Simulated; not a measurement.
Coupled-cluster diagnostics for the cluster TaC₈⁺ (the lowest singlet isomer of a short search).

Geometry of the singlet (PBE-D4/def2-SVP):

Cartesian coordinates in Å:
```
Ta -2.0901 -0.4845 1.9915
C -1.0942 -1.2912 0.5272
C 1.3461 0.6994 -1.0889
C 0.6701 -1.0506 -1.2367
C -0.0308 1.4739 0.7644
C 0.8502 1.5141 -0.1568
C -1.0007 0.9676 1.5478
C -0.2655 -1.5140 -0.4687
C 1.6150 -0.3147 -1.8797
```

In the def2 sets Ta takes a core potential; there is no spin–orbit coupling. Correlated methods freeze 8 core orbitals; core or outer-core shells of Ta are correlated, in sets that lack core-valence functions. The structure comes from a short search, and lower isomers may exist.

(1) Estimate the CCSD(T) correlation energy, the shares of MP2 and (T), T1 and the reference's ⟨S²⟩ for: charge 1, singlet, own geometry in def2-SVP; and the rough time on 4 threads of Arm Neoverse V1 on a shared host.

## Answers

(1) 
```
                          state     basis  correlation (eV)  MP2 share (%)  (T) share (%)     T1  ⟨S²⟩ (pure)  wall time                            remarks
charge 1, singlet, own geometry  def2-SVP           -37.367           94.6            7.6  0.055  0.00 (0.00)       89 s  large T1, restricted SCF unstable
```
Customary marks for T1 are 0.02 (closed shells), 0.045 (open shells) and about 0.05 (3d metals). T1 exceeds 0.02 in 1 of 1 rows and 0.045 in 1; the higher it lies, the less the single-reference result can be trusted.
